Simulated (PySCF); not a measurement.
BeBrCl, singlet, at a GFN2-xTB geometry (such geometries of metal compounds can be far from the true shape); BLYP/def2-SVP, TDA (PySCF).

A correct input:

Here is a job for PySCF.
```python
from pyscf import gto, scf, dft, tdscf

mol = gto.Mole()
mol.atom = '''
    Be   -0.00000000   -0.00000000   -0.68251930
    Cl   -0.00000000   -0.00000000   -2.43903866
    Br    0.00000000    0.00000000    1.26267813
'''
mol.basis = 'def2-svp'
mol.verbose = 3
mol.build()

mf = dft.RKS(mol)
mf.xc = 'blyp'
mf.kernel()
td = mf.TDA()
td.nstates = 5
td.kernel()
td.analyze()
```

It converges to -3048.77837 Eh.

Edit:
```diff
 td.nstates = 5
+td.analyze()
 td.kernel()
-td.analyze()
```

Problem. What does the program do after this edit?

Solution. td.analyze() was called ahead of td.kernel(). The run stops with an error: `TypeError: unsupported operand type(s) for *: 'NoneType' and 'float'`.

Edit:
```diff
 td.nstates = 5
+td.max_cycle = 1
 td.kernel()
```

Problem. What happens when this is run?

Solution. td.max_cycle is too small. The run doesn't converge: `TD-SCF states [1, 2, 3, 4] not converged.`.

Edit:
```diff
 mf.xc = 'blyp'
+mf.max_cycle = 2
 mf.kernel()
```

Problem. Predict the outcome of the edited job.

Solution. The response ran on an unconverged SCF. The run doesn't converge: `WARN: Ground state SCF is not converged`.
